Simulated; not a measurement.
Consider the ligand exchange at the Sn–O bond: `[F][SnH]([Cl])[O]C(F)(F)F` + CH₃SH → `C[S][SnH]([F])[Cl]` + `OC(F)(F)F`.

Computed with an electronic-structure code on PBE0-D4/def2-TZVP structures; ΔE is electronic, products minus reactants. CCSD(T)/CBS adds triple-zeta CCSD(T) − MP2 to the extrapolated MP2 energy (def2 sets, frozen cores). This one scheme is used for every species. DFT in def2-TZVPP. Elements past krypton have def2 core potentials. For Sn outer-core shells are correlated without core-valence functions, which leaves a few kJ/mol of doubt a bond. Each species was taken in one conformer, which may not be the lowest.

CCSD(T)/CBS gives -9.3 kcal/mol.

(1) Another level gave -7.5 kcal/mol. Which?
A. SCS-MP2/def2-TZVPP
B. r2SCAN-D4/def2-TZVPP
C. HF/def2-TZVPP
D. PBE-D4/def2-TZVPP

Largest T1 diagnostic among the species: 0.013.

Answers

(1) C. HF/def2-TZVPP -7.5, SCS-MP2/def2-TZVPP -8.6, r2SCAN-D4 -9.8, PBE-D4 -11.4 kcal/mol.

In def2-TZVPP, CCSD(T) changes the Hartree–Fock value by −1.1 kcal/mol (the triples alone add −0.3 kcal/mol) and MP2 changes it by −2.7 kcal/mol.

CCSD(T)/CBS has its own doubt, a few kJ/mol and more with outer-core shells, so smaller differences from it don't rank the levels.

Wall times of runs on species here: PBE0-D4/def2-TZVP vibrational analysis (3 runs), 7.5 s to 2.5 min each. They ran on 2 to 4 threads of Intel Xeon 6975P-C (where recorded). Some shared hosts; development build.
